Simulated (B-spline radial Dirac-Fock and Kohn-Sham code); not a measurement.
**Electron momentum distribution of Bh⁸⁰⁺: Compton profiles**

System: bohrium as Bh⁸⁰⁺, 1s2 2s2 2p6 3s2 3p6 3d9 (predicted ground configuration).

The computed values come from a B-spline atomic structure program: the impulse approximation on Dirac-Fock orbitals of the configuration average with a finite nucleus. pz is in atomic units of momentum; subshell profiles are per electron, for a selection of subshells; open shells are spread over both j values by their weights.

```tsv
pz	J total	J 2p1/2	J 2p3/2	J 3d5/2
0	0.5599	0.00973	0.0127	0.0200
1.2	0.5585	0.00973	0.0127	0.0200
1.4	0.5580	0.00973	0.0127	0.0200
1.6	0.5575	0.00973	0.0127	0.0200
1.8	0.5568	0.00973	0.0127	0.0200
2	0.5561	0.00973	0.0127	0.0200
2.5	0.5539	0.00973	0.0127	0.0200
3	0.5513	0.00973	0.0127	0.0200
4	0.5445	0.00973	0.0127	0.0200
5	0.5356	0.00973	0.0127	0.0200
7	0.5117	0.00972	0.0127	0.0199
10	0.4620	0.00967	0.0125	0.0195
15	0.3577	0.00948	0.0120	0.0172
20	0.2582	0.00908	0.0111	0.0130
30	0.1307	0.00762	0.00811	0.00514
40	0.07092	0.00575	0.00511	0.00164
60	0.02597	0.00273	0.00165	0.000168
100	0.006963	0.000579	0.000176	4.21e-06
```

J(0) = 0.5599. The 3p3/2 subshell gives the largest part, 21 %.

Mean momentum ⟨p⟩ by subshell (a.u.): 1s1/2 156, 2s1/2 55.0, 2p1/2 70.3, 2p3/2 49.7, 3s1/2 27.0, 3p1/2 31.8, 3p3/2 26.0, 3d3/2 30.9, 3d5/2 29.4.
